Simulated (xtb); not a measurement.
HO₄S, charge -1, singlet, at a GFN2-xTB geometry (a state made from the parent by changing its charge); GFN2-xTB in xtb 6.7.1.

Input for xtb:
```
$ xtb coord --gfn 2 --chrg -1 --json

# file coord
$coord
     -1.1725775737       2.5366425317      -0.1267112389  o
     -0.2559473598      -0.0524732158       0.0402841611  s
      0.0411585940      -0.9290858334       2.6328909131  o
     -1.4733796428      -1.8213261080      -1.6490848850  o
      2.7152862225       0.1605619408      -0.9810098948  o
      3.2112565224       1.2652316014       0.3467739090  h
$end
```

Task: Write the output that xtb gives for this input, abridged.

Result: 
```
   ID    Z sym.   atoms
    1    8 o      1, 3-5
    2   16 s      2
    3    1 h      6

           -------------------------------------------------
          |                Calculation Setup                |
           -------------------------------------------------

           -------------------------------------------------
          |                 G F N 2 - x T B                 |
           -------------------------------------------------

          ...................................................
          :                      SETUP                      :
          :.................................................:
          :  # basis functions                  27          :
          :  # atomic orbitals                  26          :
          :  # shells                           12          :
          :  # electrons                        32          :
          :  max. iterations                   250          :
          :  Hamiltonian                  GFN2-xTB          :
          :  restarted?                      false          :
          :  GBSA solvation                  false          :
          :  PC potential                    false          :
          :  electronic temp.          300.0000000     K    :
          :  accuracy                    1.0000000          :
          :  -> integral cutoff          0.2500000E+02      :
          :  -> integral neglect         0.1000000E-07      :
          :  -> SCF convergence          0.1000000E-05 Eh   :
          :  -> wf. convergence          0.1000000E-03 e    :
          :  Broyden damping             0.4000000          :
          :  net charge                         -1          :
          :  unpaired electrons                  0          :
          ...................................................

 iter      E             dE          RMSdq      gap      omega  full diag
   1    -20.3577869 -0.203578E+02  0.100E+01    9.58       0.0  T
   2    -20.3689346 -0.111478E-01  0.586E+00    9.06       1.0  T
   3    -20.3742005 -0.526587E-02  0.108E+00    8.59       1.0  T
   4    -20.3749745 -0.773966E-03  0.572E-01    8.61       1.0  T
   5    -20.3753055 -0.331076E-03  0.211E-01    8.61       1.0  T
   6    -20.3753603 -0.547184E-04  0.819E-02    8.60       1.0  T
   7    -20.3753669 -0.668421E-05  0.158E-02    8.59       2.6  T
   8    -20.3753670 -0.715547E-07  0.874E-03    8.59       4.7  T
   9    -20.3753671 -0.926019E-07  0.222E-03    8.59      18.4  T
  10    -20.3753671 -0.459629E-08  0.374E-04    8.59     109.2  T
  11    -20.3753671 -0.129905E-09  0.138E-04    8.59     296.5  T

   *** convergence criteria satisfied after 11 iterations ***

         :::::::::::::::::::::::::::::::::::::::::::::::::::::
         ::                     SUMMARY                     ::
         :::::::::::::::::::::::::::::::::::::::::::::::::::::
         :: total energy             -20.294675190004 Eh    ::
         :: gradient norm              0.000048178661 Eh/a0 ::
         :: HOMO-LUMO gap              8.592126087348 eV    ::
         ::.................................................::
         :: SCC energy               -20.375366812530 Eh    ::
         :: -> isotropic ES            0.223923365624 Eh    ::
         :: -> anisotropic ES         -0.019589586555 Eh    ::
         :: -> anisotropic XC         -0.006960087536 Eh    ::
         :: -> dispersion             -0.004320796393 Eh    ::
         :: repulsion energy           0.080691622526 Eh    ::
         :: add. restraining           0.000000000000 Eh    ::
         :: total charge              -1.000000000000 e     ::
         :::::::::::::::::::::::::::::::::::::::::::::::::::::

           -------------------------------------------------
          |                Property Printout                |
           -------------------------------------------------

    * Orbital Energies and Occupations

         #    Occupation            Energy/Eh            Energy/eV
      -------------------------------------------------------------
         1        2.0000           -0.5703307             -15.5195
       ...           ...                  ...                  ...
         4        2.0000           -0.4673347             -12.7168
         5        2.0000           -0.4302144             -11.7067
         6        2.0000           -0.3975095             -10.8168
         7        2.0000           -0.3518913              -9.5754
         8        2.0000           -0.3350446              -9.1170
         9        2.0000           -0.3142601              -8.5515
        10        2.0000           -0.2962670              -8.0618
        11        2.0000           -0.2563763              -6.9764
        12        2.0000           -0.2521630              -6.8617
        13        2.0000           -0.2503191              -6.8115
        14        2.0000           -0.2389341              -6.5017
        15        2.0000           -0.2361774              -6.4267
        16        2.0000           -0.2255199              -6.1367 (HOMO)
        17                          0.0902350               2.4554 (LUMO)
        18                          0.1512740               4.1164
        19                          0.2378359               6.4718
        20                          0.2422343               6.5915
        21                          0.3218698               8.7585
        22                          0.4248305              11.5602
        23                          0.4378877              11.9155
        24                          0.9486759              25.8148
        25                          1.3783584              37.5070
        26                          1.4092380              38.3473
      -------------------------------------------------------------
                  HL-Gap            0.3157548 Eh            8.5921 eV
             Fermi-level           -0.0676425 Eh           -1.8406 eV

     #   Z          covCN         q      C6AA      α(0)
     1   8 o        0.860    -0.713    29.071     7.229
     2  16 s        3.563     1.413    95.588    16.455
     3   8 o        0.860    -0.716    29.135     7.237
     4   8 o        0.860    -0.680    28.159     7.115
     5   8 o        1.662    -0.608    25.346     6.796
     6   1 h        0.935     0.303     0.699     1.307

 Mol. C6AA /au·bohr⁶  :        995.453111
 Mol. C8AA /au·bohr⁸  :      27270.726885
 Mol. α(0) /au        :         46.139183

Wiberg/Mayer (AO) data.
largest (>0.10) Wiberg bond orders for each atom

 ---------------------------------------------------------------------------
     #   Z sym  total        # sym  WBO       # sym  WBO       # sym  WBO
 ---------------------------------------------------------------------------
     1   8 o    1.722 --     2 s    1.406     4 o    0.120     3 o    0.118
     2  16 s    5.085 --     4 o    1.453     1 o    1.406     3 o    1.403
                             5 o    0.812
     3   8 o    1.719 --     2 s    1.403     4 o    0.120     1 o    0.118
     4   8 o    1.763 --     2 s    1.453     1 o    0.120     3 o    0.120
     5   8 o    1.923 --     6 h    0.892     2 s    0.812
     6   1 h    0.908 --     5 o    0.892
 ---------------------------------------------------------------------------

Topologies differ in total number of bonds
Writing topology from bond orders to xtbtopo.mol

molecular dipole:
                 x           y           z       tot (Debye)
 q only:        0.769       0.305       0.086
   full:        0.979       0.402       0.128       2.710
molecular quadrupole (traceless):
                xx          xy          yy          xz          yz          zz
 q only:        3.456       1.965      -1.444       0.161       0.246      -2.012
  q+dip:        3.792       2.288      -1.530       0.363       0.271      -2.262
   full:        4.196       2.504      -1.755       0.317       0.395      -2.441

           -------------------------------------------------
          | TOTAL ENERGY              -20.294675190004 Eh   |
          | GRADIENT NORM               0.000048178661 Eh/α |
          | HOMO-LUMO GAP               8.592126087348 eV   |
           -------------------------------------------------

normal termination of xtb
```
